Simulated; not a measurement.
A set of 12 reactions (group exchange), with CCSD(T)/CBS values in kJ/mol:

```tsv
reaction	ΔE
`OC[SiH2][SbH2]` + `OC(F)(F)Cl` → `Cl[SiH2][SbH2]` + `OCC(O)(F)F`	-171.9
`C=C([SiH3])[SeH]` + `[CH3][AlH][CH]=N` → `[CH3][AlH][C](=N)[SeH]` + `C=C[SiH3]`	-29.1
`B[SiH](F)CC` + `C=CBr` → `BC(=C)Br` + `CC[SiH2]F`	-57.2
`[NH2][Al]([NH2])[F]` + `BC(C)(C)O` → `[BH2][Al]([NH2])[NH2]` + `CC(C)(O)F`	255.4
`N[Si](O)(Cl)Cl` + `CC` → `CC[Si](N)(O)Cl` + HCl	97.6
`[SiH2]1[SiH2][SiH2]1` + `C=C(F)Cl` → `Cl[SiH]1[SiH2][SiH2]1` + `C=CF`	-144.9
`N=C=C[SiH2][GeH3]` + `C#CC` → `C#C[SiH2][GeH3]` + `CC=C=N`	7.1
`C/C=N\C[TeH]` + `B1CS1` → `[TeH]B1CS1` + `C/C=N/C`	-102.9
`[NH2][AlH][SeH]` + `[AlH3]` → `[AlH2][AlH][SeH]` + NH₃	83.0
`N[BH][SnH]([F])[Cl]` + `CNC(C)C` → `CC(C)BN` + `C[NH][SnH]([F])[Cl]`	-30.2
`[CH3][Al]([OH])[SH]` + `C[SiH3]` → `C[SiH2][Al]([CH3])[OH]` + H₂S	121.8
`C=C([SiH3])BC` + `[CH3][SbH2]` → `CB[CH2][SbH2]` + `C=C[SiH3]`	-15.8
```

Gas-phase electronic energies from the program, PBE0-D4/def2-TZVP geometries. CCSD(T)/CBS adds triple-zeta CCSD(T) − MP2 to the extrapolated MP2 energy (def2 sets, frozen cores). This one scheme is used for every species. Double bonds are as drawn, so ΔE can hold a change between cis and trans. DFT in def2-TZVPP. Elements past krypton have def2 core potentials. For Br, Ge, Sb, Se, Sn, Te outer-core shells are correlated without core-valence functions, which leaves a few kJ/mol of doubt a bond. Scalar relativity is left out up to krypton. Each species was taken in one conformer, which may not be the lowest. Close contacts that the SMILES don't draw, and that count in the energies: O···B 1.66 Å in `BC(C)(C)O`.

Question: Give the mean, mean absolute and largest difference (level minus CCSD(T)/CBS, kJ/mol) for: r2SCAN-D4, PBE0-D4, ωB97X-V, PBE, PBE0, HF/def2-TZVPP, MP2/def2-TZVPP, SCS-MP2/def2-TZVPP, CCSD(T)/def2-TZVPP, HF/def2-QZVPP, MP2/def2-QZVPP, SCS-MP2/def2-QZVPP, HF/CBS(def2), CCSD/CBS(def2). (Estimate.)

Answer: Computed: 
```tsv
level	mean	mean absolute	largest
r2SCAN-D4	1.6	4.4	-10.8
PBE0-D4	-0.1	6.8	-14.0
ωB97X-V	1.4	4.2	-13.5
PBE	0.1	10.0	18.9
PBE0	-0.3	7.5	-14.5
HF/def2-TZVPP	-3.0	12.8	-41.3
MP2/def2-TZVPP	2.4	5.2	19.2
SCS-MP2/def2-TZVPP	1.6	4.1	10.7
CCSD(T)/def2-TZVPP	-0.1	1.9	4.9
HF/def2-QZVPP	-2.9	12.9	-39.2
MP2/def2-QZVPP	2.5	5.9	21.6
SCS-MP2/def2-QZVPP	1.7	4.6	11.5
HF/CBS(def2)	-2.8	13.0	-38.9
CCSD/CBS(def2)	-0.4	2.0	-5.2
```

The largest T1 diagnostic in the set is 0.016, for `B1CS1` (customary mark 0.02).

CCSD(T)/CBS is a level of theory with its own doubt, and the functionals carry their triple-zeta basis error, so these figures describe this set and don't rank the functionals.

Wall-clock times of runs on species here (2 to 16 atoms): PBE0-D4/def2-TZVPP single point (47 runs), 0.2 to 21 s each on 2 to 4 threads; wB97X-V/def2-TZVPP single point (47 runs), 0.45 to 32 s each on 2 to 4 threads; PBE0-D4/def2-TZVP relaxation (47 runs), 0.6 s to 2.8 min each on 2 to 4 threads, plus one NVIDIA H100 GPU for 3 of the runs; PBE0-D4/def2-TZVP vibrational analysis (37 runs), 1.5 s to 5.9 min each on 2 to 4 threads, plus one NVIDIA H100 GPU for 2 of the runs. They ran on various AMD EPYC, Arm Neoverse and Intel Xeon processors (where recorded). Some hosts and some GPUs were shared, and the program was a development build.
